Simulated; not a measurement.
Nudged elastic band run: B₁₆H₄CN₁₆

input.yaml

```yaml
crystal:
  lattice:
    - [10.04, 0.0, 0.0]
    - [-5.02, 8.694895, 0.0]
    - [0.0, 0.0, 11.0]
  atoms:
    - { symbol: B, position: [-0.00014242, -0.00348445, 0.07467454] }
    - { symbol: "N", position: [0.16653006, 0.0798089, 0.07540808] }
    - { symbol: B, position: [-0.00014355, 0.24642279, 0.07487558] }
    - { symbol: "N", position: [0.16653992, 0.32980535, 0.07543126] }
    - { symbol: B, position: [-0.00011526, 0.49647103, 0.07566616] }
    - { symbol: "N", position: [0.16655529, 0.57981863, 0.0756775] }
    - { symbol: B, position: [-0.00011575, 0.74648773, 0.07543835] }
    - { symbol: "N", position: [0.16655295, 0.8298177, 0.07568494] }
    - { symbol: B, position: [0.2498789, -0.00350941, 0.07565364] }
    - { symbol: "N", position: [0.41655594, 0.07981348, 0.07574923] }
    - { symbol: B, position: [0.24987847, 0.24647721, 0.07550515] }
    - { symbol: "N", position: [0.41655182, 0.32981549, 0.07568052] }
    - { symbol: B, position: [0.24989024, 0.49647864, 0.0755411] }
    - { symbol: "N", position: [0.41655509, 0.57981761, 0.07534826] }
    - { symbol: B, position: [0.24989559, 0.74648689, 0.0756808] }
    - { symbol: "N", position: [0.41657483, 0.82982172, 0.07551079] }
    - { symbol: B, position: [0.49991149, -0.00350648, 0.07548421] }
    - { symbol: "N", position: [0.66657395, 0.07979301, 0.07514005] }
    - { symbol: B, position: [0.49988966, 0.24648478, 0.07573894] }
    - { symbol: "N", position: [0.66655927, 0.32981198, 0.07574668] }
    - { symbol: B, position: [0.49988397, 0.49648591, 0.07545542] }
    - { symbol: "N", position: [0.66656055, 0.5798332, 0.07533211] }
    - { symbol: B, position: [0.49993674, 0.74649375, 0.07491039] }
    - { symbol: "N", position: [0.66654273, 0.82980093, 0.07387391] }
    - { symbol: B, position: [0.74992513, -0.00353131, 0.07433731] }
    - { symbol: "N", position: [0.91656479, 0.07982331, 0.07380344] }
    - { symbol: B, position: [0.74988718, 0.24646026, 0.07551148] }
    - { symbol: "N", position: [0.91655428, 0.32980036, 0.07546958] }
    - { symbol: B, position: [0.74988254, 0.49648219, 0.07560917] }
    - { symbol: "N", position: [0.91655407, 0.57981861, 0.07566393] }
    - { symbol: B, position: [0.74985039, 0.74650117, 0.07463317] }
    - { symbol: "N", position: [0.9165427, 0.82981735, 0.07487855] }
    - { symbol: C, position: [0.80796157, 0.96377652, 0.38117562] }
    - { symbol: H, position: [0.6962258, 0.9401417, 0.34782114] }
    - { symbol: H, position: [0.84023985, 0.8874143, 0.33638718] }
    - { symbol: H, position: [0.89334521, 1.0825411, 0.36121619] }
    - { symbol: H, position: [0.8019352, 0.94488627, 0.47883132] }
basis:
  ecutwfc: 500.0
kpoints:
  mp_grid: { grid: [1, 1, 1] }
hamiltonian:
  xc: r2scan
  dispersion: d3bj
scf:
  occupations: { method: gaussian, width: 0.02 }
  lower_state_search: "off"
neb:
  images: 7
  f_tol: 0.05
  initial_path: idpp
  max_iterations: 15
  spring: 10.0
  final_atoms:
    - { symbol: B, position: [0.0031306, -0.00586001, 0.08161975] }
    - { symbol: "N", position: [0.17038339, 0.07637437, 0.07122406] }
    - { symbol: B, position: [0.00330414, 0.23998405, 0.08411142] }
    - { symbol: "N", position: [0.17033709, 0.32632612, 0.07263793] }
    - { symbol: B, position: [0.00380703, 0.4935208, 0.07725072] }
    - { symbol: "N", position: [0.17016443, 0.57635345, 0.07558338] }
    - { symbol: B, position: [0.00290317, 0.74360887, 0.07671569] }
    - { symbol: "N", position: [0.17004958, 0.82620374, 0.07511542] }
    - { symbol: B, position: [0.25194105, -0.00746785, 0.07281343] }
    - { symbol: "N", position: [0.4196525, 0.07597565, 0.07668756] }
    - { symbol: B, position: [0.2532888, 0.24279111, 0.07133167] }
    - { symbol: "N", position: [0.42045076, 0.32608005, 0.07112789] }
    - { symbol: B, position: [0.25384644, 0.49269811, 0.07307122] }
    - { symbol: "N", position: [0.4202241, 0.57620541, 0.0728143] }
    - { symbol: B, position: [0.25299814, 0.74270944, 0.07724826] }
    - { symbol: "N", position: [0.42039965, 0.82675355, 0.08487578] }
    - { symbol: B, position: [0.49741726, -0.00987847, 0.09134823] }
    - { symbol: "N", position: [0.6661635, 0.08038822, 0.12905974] }
    - { symbol: B, position: [0.50317273, 0.24337425, 0.0750148] }
    - { symbol: "N", position: [0.67056156, 0.32689594, 0.07683431] }
    - { symbol: B, position: [0.50374426, 0.49324158, 0.07150854] }
    - { symbol: "N", position: [0.67015198, 0.57613519, 0.07150806] }
    - { symbol: B, position: [0.50657191, 0.74323715, 0.08440916] }
    - { symbol: "N", position: [0.66923367, 0.82383875, 0.0947284] }
    - { symbol: B, position: [0.76074113, -0.01398062, 0.14941343] }
    - { symbol: "N", position: [0.92266561, 0.07730351, 0.09420619] }
    - { symbol: B, position: [0.75643233, 0.2491402, 0.0913916] }
    - { symbol: "N", position: [0.91978449, 0.3261367, 0.08479582] }
    - { symbol: B, position: [0.75399864, 0.49458739, 0.07299115] }
    - { symbol: "N", position: [0.92031647, 0.57646669, 0.07521353] }
    - { symbol: B, position: [0.75238538, 0.74337457, 0.08193422] }
    - { symbol: "N", position: [0.92015417, 0.82637057, 0.081999] }
    - { symbol: C, position: [0.77158122, 0.97644676, 0.29644083] }
    - { symbol: H, position: [0.65059041, 1.09590285, 0.21913049] }
    - { symbol: H, position: [0.83252858, 0.91572929, 0.32141559] }
    - { symbol: H, position: [0.83475798, 1.09033989, 0.33897665] }
    - { symbol: H, position: [0.6581711, 0.9138432, 0.33981536] }
  order_check: false
```

Command:

```bash
$ dft run input.yaml --threads 4 --pin off --max-ram 10240MiB --backend cpu --events-out ev --progress --plain --runs-dir out
```

Output, in part (warnings, iteration lines):

```
NEB end point (image 0): max|allowed force component| = 1.167e-2 eV/Å (the criterion of neb.relax_end_points is 1.000e-2)
NEB end point (image 8): max|allowed force component| = 1.416e-2 eV/Å (the criterion of neb.relax_end_points is 1.000e-2)
NEB iter   1: max|band force component| = 4.236e0 eV/Å  barrier→ = 5.6157 eV  barrier← = 3.1705 eV  Δτ_max = 0.2000 Å  (74 SCF iters)
NEB iter   2: max|band force component| = 3.128e0 eV/Å  barrier→ = 4.3621 eV  barrier← = 1.9168 eV  Δτ_max = 0.2000 Å  (55 SCF iters)
NEB iter   3: max|band force component| = 9.534e0 eV/Å  barrier→ = 3.6249 eV  barrier← = 1.1796 eV  Δτ_max = 0.1034 Å  (55 SCF iters)
NEB iter   4: max|band force component| = 1.613e0 eV/Å  barrier→ = 3.4922 eV  barrier← = 1.0470 eV  Δτ_max = 0.2000 Å  (52 SCF iters)
NEB iter   5: max|band force component| = 7.131e-1 eV/Å  barrier→ = 3.4077 eV  barrier← = 0.9625 eV  Δτ_max = 0.2000 Å  (49 SCF iters)
NEB iter   6: max|band force component| = 5.368e-1 eV/Å  barrier→ = 3.2429 eV  barrier← = 0.7976 eV  Δτ_max = 0.2000 Å  (53 SCF iters)
NEB iter   7: max|band force component| = 4.626e-1 eV/Å  barrier→ = 3.1925 eV  barrier← = 0.7473 eV  CI = image 6  Δτ_max = 0.1997 Å  (51 SCF iters)
NEB iter   8: max|band force component| = 2.427e-1 eV/Å  barrier→ = 3.1692 eV  barrier← = 0.7239 eV  CI = image 6  Δτ_max = 0.1996 Å  (47 SCF iters)
NEB iter   9: max|band force component| = 2.002e-1 eV/Å  barrier→ = 3.1426 eV  barrier← = 0.6973 eV  CI = image 6  Δτ_max = 0.1999 Å  (47 SCF iters)
NEB iter  10: max|band force component| = 1.533e-1 eV/Å  barrier→ = 3.1306 eV  barrier← = 0.6854 eV  CI = image 6  Δτ_max = 0.1283 Å  (48 SCF iters)
NEB iter  11: max|band force component| = 7.175e-2 eV/Å  barrier→ = 3.1272 eV  barrier← = 0.6820 eV  CI = image 6  Δτ_max = 0.1291 Å  (44 SCF iters)
NEB iter  12: max|band force component| = 4.689e-2 eV/Å  barrier→ = 3.1264 eV  barrier← = 0.6811 eV  CI = image 6  Δτ_max = 0.0000 Å  (44 SCF iters)
```

The forces met the threshold. Neighbouring images differ by up to 2.2 eV, so the band resolves the path poorly. The order of the stationary point at the top wasn't checked. Limits of this set-up: coarse k mesh, slab without dipole correction.

Final band (atoms are numbered from 1 in the order of the input):

| image | path coordinate (Å) | energy (eV) | C33–H34 (Å) | N18–H34 (Å) | B25–C33 (Å) |
| --- | --- | --- | --- | --- | --- |
| 0 | 0.00 | 0.00 | 1.09 | 3.39 | 3.47 |
| 1 | 0.83 | 0.00 | 1.09 | 3.16 | 3.41 |
| 2 | 1.66 | 0.00 | 1.09 | 2.94 | 3.41 |
| 3 | 2.49 | 0.02 | 1.09 | 2.69 | 3.33 |
| 4 | 3.33 | 0.14 | 1.08 | 2.31 | 3.01 |
| 5 | 4.16 | 0.90 | 1.10 | 1.86 | 2.47 |
| 6 | 4.99 | 3.13 | 1.49 | 1.22 | 1.83 |
| 7 | 5.48 | 2.65 | 1.89 | 1.03 | 1.67 |
| 8 | 5.97 | 2.45 | 2.26 | 1.03 | 1.63 |

The run took 23 min on 4 threads of Intel(R) Xeon(R) Platinum 8488C (Sapphire Rapids) (shared host), peak memory 6.8 GiB.
